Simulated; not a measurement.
Born–Oppenheimer molecular dynamics of CH₉BN₂ (13 atoms, charge 0, multiplicity 1). It starts at the highest image of a converged band. Of that band: The profile has 2 maxima (images 2, 4) with wells between them (image 3): this band takes more than one step, which may be the mechanism or a detour left from its start path. Neighbouring images differ by up to 2.3 eV, so the band resolves the path poorly. A vibrational analysis at the climbing image gives one clearly imaginary mode, 1592i cm⁻¹: a first-order saddle point.

All numbers below come from an electronic-structure code, RKS B3LYP/6-31G*.

| Quantity | Value |
| --- | --- |
| ensemble | NVE (velocity Verlet) |
| time step | 0.5 fs |
| steps asked | 200 |
| starting velocities drawn for | 300 K |
| seed | 3290 |

First frame:

```xyz
13
Properties=species:S:1:pos:R:3
B -0.118 0.424 -0.077
H -0.142 -0.185 1.293
C 1.301 -0.009 -0.658
H 1.341 -1.079 -0.898
H 1.509 0.541 -1.588
H 2.127 0.192 0.036
N -1.323 0.118 -0.833
H -1.350 -0.799 -1.264
H -2.223 0.307 -0.405
N -0.117 1.874 0.598
H -0.988 2.395 0.562
H 0.680 2.473 0.403
H -0.082 0.856 1.408
```

**Question.** How far do the bonds stretch over the last three quarters of this one trajectory? (Pairs bonded in most of those frames.)

**Answer.** 
```tsv
bond	mean (Å)	spread (Å)	shortest	longest
B1–H2	1.216	0.063	1.12	1.34
B1–C3	1.607	0.054	1.49	1.69
B1–N7	1.438	0.040	1.38	1.52
C3–H4	1.104	0.031	1.05	1.16
C3–H5	1.104	0.029	1.06	1.16
C3–H6	1.101	0.022	1.07	1.15
N7–H8	1.020	0.011	1.00	1.05
N7–H9	1.016	0.006	1.01	1.03
N10–H11	1.021	0.016	0.99	1.06
N10–H12	1.023	0.029	0.97	1.09
N10–H13	1.025	0.037	0.96	1.09
```

Mean temperature of the second half: 914 K. The conserved energy stayed within 0.2 meV per atom of its start (net change -0.041 meV per atom), so the integration is sound. The kinetic energy rose, since the run started high on the potential surface and went downhill. It ends in pieces (CH6BN + H3N), so much of that is their flight and rotation, not heat. A run of 0.1 ps of so small a system gives no equilibrium averages. The orbitals stay closed-shell, which can raise the energy where a bond breaks towards radicals; this wasn't checked here.

Run time: 5.8 min on 1 thread of Intel(R) Xeon(R) 6975P-C (Granite Rapids), with other jobs on the host, peak memory 0.16 GiB.
